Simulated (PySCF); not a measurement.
ITl (SMILES [I][Tl]), singlet, at a GFN2-xTB geometry (such geometries of metal compounds can be far from the true shape) (core potentials on I, Tl).

The PySCF input:
```python
from pyscf import gto, scf, dft

mol = gto.Mole()
mol.atom = '''
    Tl   -0.00000000   -0.00000000   -1.11644266
    I     0.00000000    0.00000000    1.70626142
'''
mol.basis = 'def2-svp'
mol.ecp = {'I': 'def2-svp', 'Tl': 'def2-svp'}
mol.verbose = 4
mol.build()

mf = dft.RKS(mol)
mf.xc = 'pw6b95'
mf.kernel()
```

Question: Estimate the HOMO-LUMO gap that PySCF with PW6B95/def2-SVP returns for this input.

Answer: 5.02 eV

Question: What number of basis functions does PW6B95/def2-SVP give?

Answer: 52

Question: Give the nuclear repulsion energy at the level PW6B95/def2-SVP.

Answer: 98.4227 Eh

Question: What is the computed total energy (PW6B95/def2-SVP)?

Answer: -470.5648 Eh

Question: Estimate the dipole moment that PW6B95/def2-SVP returns for this input.

Answer: 4.27 D

Question: Give the HOMO energy at the level PW6B95/def2-SVP.

Answer: -6.87 eV
